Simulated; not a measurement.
The aim was a calculation of H$_{6}$Ge$_{2}$, charge +1, doublet, at a GFN2-xTB geometry (a state made from the parent by changing its charge; the spin is typed, not shown lowest) with PBE0/3-21G.

Here is a job for the program.
Input:
```yaml
crystal:
  periodic: [false, false, false]
  atoms:
    - {symbol: Ge, position_ang: [-1.29469349, 0.13696748, -0.01998394]}
    - {symbol: Ge, position_ang: [1.29469349, -0.13696748, 0.01998394]}
    - {symbol: H, position_ang: [-1.73689031, -0.85395003, -1.06936281]}
    - {symbol: H, position_ang: [-1.48917906, 1.58565981, -0.39696865]}
    - {symbol: H, position_ang: [-1.70671536, -0.20986339, 1.39019260]}
    - {symbol: H, position_ang: [1.48981544, -1.57304716, 0.44218548]}
    - {symbol: H, position_ang: [1.74085897, 0.88657228, 1.03583544]}
    - {symbol: H, position_ang: [1.70211032, 0.16462850, -1.40188207]}
basis:
  gaussian:
    orbital: 3-21G.json
hamiltonian:
  xc: pbe0
total_charge: 1
magnetization: {spin_polarized: true, initial_magnetization: 1}
```
The basis file holds 3-21G in the JSON format of the Basis Set Exchange.

The log (banner, timings and long lists left out):

```
Error: YAML parse error: error: line 14 column 5: unknown field `orbital`, expected one of orbitals, fitting, final_grid, nuclear_model, ghost_atoms, point_charges, symmetry_tolerance_ang, pivot_positions_ang, initial_orbitals, maximum_overlap, occupation
  --> <input>:14:5
   |
12 | basis:
13 |   gaussian:
14 |     orbital: 3-21G.json
   |     ^ unknown field `orbital`, expected one of orbitals, fitting, final_grid, nuclear_model, ghost_atoms, point_charges, symmetry_tolerance_ang, pivot_positions_ang, initial_orbitals, maximum_overlap, occupation
15 | hamiltonian:
16 |   xc: pbe0
   |
```

Why isn't this the intended calculation, and what should change?

A key is misspelt. The program stops before any SCF cycle: `Error: YAML parse error: error: line 14 column 5: unknown field 'orbital', expected one of orbitals, fitting, final_grid, nuclear_model, ghost_atoms, point_charges, symmetry_tolerance_ang, pivot_positions_ang, initial_orbitals, maximum_overlap, occupation`. Mend: orbitals.
Input:
```diff
   gaussian:
-    orbital: 3-21G.json
+    orbitals: 3-21G.json
 hamiltonian:
```
The mended run converges to -4136.60942 Eh.
